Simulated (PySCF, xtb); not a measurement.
C6H7N, SMILES Nc1ccccc1. Other conformers were not sampled.

Harmonic wavenumbers (cm⁻¹) from GFN2-xTB run with xtb 6.7.1 at its own minimum, in rising order: 210, 347, 367, 390, 470, 502, 557, 592, 656, 754, 836, 862, 871, 920, 923, 986, 1026, 1084, 1128, 1181, 1197, 1294, 1305, 1338, 1453, 1482, 1516, 1587, 1615, 3064, 3065, 3076, 3079, 3094, 3458, 3511.

Task: What does PBE-D3(BJ)/def2-SVP (PySCF 2.14.0) give at its own minimum? (An estimate is asked for; the answer gives what the named calculation found.)

Result: 214, 341, 377, 408, 458, 514, 523, 614, 689, 746, 798, 819, 860, 940, 963, 976, 1026, 1028, 1093, 1131, 1152, 1300, 1304, 1385, 1458, 1495, 1572, 1596, 1638, 3097, 3098, 3114, 3119, 3137, 3498, 3606. Paired by order, the mean absolute difference is 28 cm⁻¹ and the zero-point energies are 71.2 and 71.6 kcal/mol.
